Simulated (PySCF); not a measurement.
**Nuclear quadrupole coupling in `CC[Si@](C)(O)[SiH2]N`**

C3H13NOSi2.
Geometry (GFN2-xTB, Å), atoms numbered from 1 in this order:
```xyz
20
C3H13NOSi2 angstrom
C     -1.2952    1.7805    0.1112
C     -1.0172    0.6675    1.1132
Si    -0.1184   -0.8226    0.3270
C     -1.3059   -1.7194   -0.8730
O      0.1343   -1.7799    1.6421
Si     1.8572   -0.2956   -0.7464
N      2.3339    1.2776   -0.2155
H     -1.9425    1.4233   -0.6867
H     -0.3676    2.1310   -0.3353
H     -1.7862    2.6253    0.5925
H     -0.4125    1.0640    1.9301
H     -1.9578    0.3434    1.5617
H     -2.2656   -1.9273   -0.4067
H     -0.8901   -2.6698   -1.1991
H     -1.4945   -1.1303   -1.7646
H      0.3967   -2.6915    1.5560
H      2.9126   -1.3206   -0.5502
H      1.7616   -0.1391   -2.2039
H      3.1491    1.7056   -0.6245
H      2.3027    1.4888    0.7690
```

Field gradients from the PBE0/pcSseg-1 density (PySCF, non-relativistic), principal values in atomic units, ordered |Vxx| ≤ |Vyy| ≤ |Vzz|:

```
atom      Vxx      Vyy      Vzz
  O5  -0.3695  -1.1608   1.5303
  N7   0.3326   0.6147  -0.9474
```

Q: Find the asymmetry η = (Vxx − Vyy)/Vzz and the couplings χ = eQV/h (234.96 MHz × Q in barn × V in au), with Q(17O) = −0.0256 b, Q(14N) = 0.02044 b.

A: 
| atom | environment | nucleus | η | χzz (MHz) | χxx (MHz) | χyy (MHz) |
| --- | --- | --- | --- | --- | --- | --- |
| O5 | silanol oxygen | 17O | 0.52 | -9.20 | 2.22 | 6.98 |
| N7 | silicon-bound nitrogen | 14N | 0.30 | -4.550 | 1.598 | 2.952 |

The tensor is traceless: Vxx + Vyy + Vzz = 0.

Q: What is Vzz at N7 in SI units (1 au = 9.71736 × 10²¹ V/m²)?

A: -0.9474 au = -9.206 × 10²¹ V/m².

Were the hydrogens deuterons (Q(2H) = 0.00286 b), χzz would run from 100 kHz (H17) to 348 kHz (H16).

The structure is a single GFN2-xTB conformer in the gas phase; no vibrational or solvent corrections. GFN2-xTB bond lengths can be off by several hundredths of an ångström, more for odd bonds, and the gradients follow them. With a basis this small, the couplings can be 20 % off.

Time and hardware: the PBE0/pcSseg-1 NMR shielding run behind this (20 atoms in its input) needed 78 s of wall time on one thread of Arm Neoverse N1, with a peak memory of 0.89 GiB. The host was shared, so the time is rough.
